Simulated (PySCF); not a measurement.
A GIAO shielding run with PySCF (density fitting, non-relativistic, gas phase) on `C#C[P@@H+](C)C1=CCCC1`, [C8H12P]+:

```
$ OMP_NUM_THREADS=1 python probes_run.py task.json out

{"job": {"kind": "nmr", "xc": "PBE0", "basis": "pcSseg-1"}, "charge": 1, "multiplicity": 1}
C      2.747301     2.123507     1.211560
C      2.252944     1.240473     0.561075
P      1.516734    -0.048261    -0.357141
C      2.342774    -1.605861     0.023724
C     -0.241740    -0.071267    -0.093292
C     -0.968474    -1.101637     0.348701
C     -2.408050    -0.743431     0.447618
C     -2.513552     0.610923    -0.278459
C     -1.077656     1.160490    -0.340428
H      3.191566     2.897345     1.773219
H      1.772138     0.279241    -1.676024
H      1.947962    -2.399689    -0.611226
H      3.414540    -1.500113    -0.150391
H      2.176682    -1.858554     1.072332
H     -0.602534    -2.076458     0.624088
H     -2.687284    -0.665088     1.502158
H     -3.047335    -1.508013     0.006252
H     -2.892138     0.456245    -1.288202
H     -3.186381     1.294636     0.231918
H     -0.893186     1.898934     0.444367
H     -0.853232     1.633519    -1.297617
```

Hardware: 1 thread of an Arm Neoverse V1, shared host. The job also computes population analyses, field gradients, ring-centre shieldings.

**Question.** How large is the calculation?

**Answer.** 74 electrons, 220 basis functions and 1157 auxiliary functions.

**Question.** How long does it take, and how much memory does it need?

**Answer.** 53 s of wall time, with 15 SCF cycles and 5 response iterations; peak memory 0.99 GiB. Times on a shared host scatter by some tens of per cent.
